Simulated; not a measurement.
## Worked example: CH8OSi2 + C4H8O2 → CH8O2Si2 + C4H8O

Species: CH8OSi2 `C[SiH2][SiH2]O`, singlet; C4H8O2 (2-(vinyloxy)ethanol) `C=COCCO`, singlet; CH8O2Si2 `C[SiH](O)[SiH2]O`, singlet; C4H8O (ethyl vinyl ether) `C=COCC`, singlet. The partners trade H for OH: Si–H and C–OH bonds give way to Si–OH and C–H.

Shapes, held fixed at every level: PBE0-D4/def2-TZVP. Flexible molecules stand in one conformer, not always the lowest. Programs: an electronic-structure code. Electronic energies: no zero-point or thermal term.

At CCSD(T)/CBS estimate; 1 Eh = 2625.50 kJ/mol:

| species | energy (Eh) |
| --- | --- |
| CH8OSi2 | -696.243164 |
| C4H8O2 | -307.329412 |
| CH8O2Si2 | -771.472932 |
| C4H8O | -232.165566 |

Problem. Work out ΔE of the reaction at this level.

Solution. 
1. Products less reactants: (-771.472932) + (-232.165566) − [(-696.243164) + (-307.329412)] = -0.065922 Eh = -173.1 kJ/mol.

Other levels give -178.1 (MP2/def2-TZVPP) to -161.4 kJ/mol (PBE-D4/def2-TZVPP). No measured value is set beside it here. The CBS estimate extrapolates MP2 from def2-TZVPP and def2-QZVPP and adds CCSD(T) − MP2 in the triple-zeta set, cores frozen.

Timing: 25 of the runs behind this (inputs of 12 to 14 atoms) took 1.8 s to 4.4 min of wall time each (median 6 s), on 2 to 4 threads of various AMD EPYC and Arm Neoverse processors, plus one NVIDIA H100 GPU for 6 of the runs. The hosts and some GPUs were shared, and the program was a development build.
